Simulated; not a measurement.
Pu17+, configuration [Xe] 4f14 5d9. Calculated with a radial shooting solver on a logarithmic mesh with Libxc functionals: scalar-relativistic Kohn-Sham, LDA (Slater exchange, VWN5 correlation), spin-polarised, spherical densities, finite nucleus; open shells are filled with parallel spins first (spin-orbit coupling, left out, can overturn this in heavy ions); Fermi nuclear charge, rms radius 5.8948 fm.

Radial electron density D(r) = 4 pi r^2 rho(r):

r (bohr)  D(r) (e/bohr)   spin D(r)
0.001637          44.78  -0.0000950
0.002165          60.88   -0.000126
0.002865          80.05   -0.000161
0.003791          100.8   -0.000194
0.005016          120.0   -0.000218
0.006637          133.3   -0.000221
0.008781          136.4   -0.000178
0.01153           129.6  0.00000473
0.01525           120.6    0.000793
0.02018           124.5     0.00394
0.0267            149.9      0.0149
0.03533           180.1      0.0463
0.04674           181.5       0.117
0.06185           154.9       0.226
0.08183           152.0       0.297
0.1083            177.8       0.195
0.1433            157.3     0.00345
0.1895            112.5       0.167
0.2508            124.3       0.568
0.3318            117.3       0.294
0.4391            63.41      0.0438
0.5809            41.20        1.13
0.7686            31.87        1.80
1.017             12.40       0.927
1.346             1.860       0.164
1.78            0.08587     0.00819
2.356         0.0008615   0.0000828

D(r) has 4 maxima, at r = 0.00824, 0.0411, 0.115, 0.283 bohr, and minima at 0.0167, 0.0726, 0.202 bohr, inside which lie 1.83, 10.83, 30.10 electrons.

Cost: the run behind this took 0.3 s (wall time) on one thread (processor not recorded).
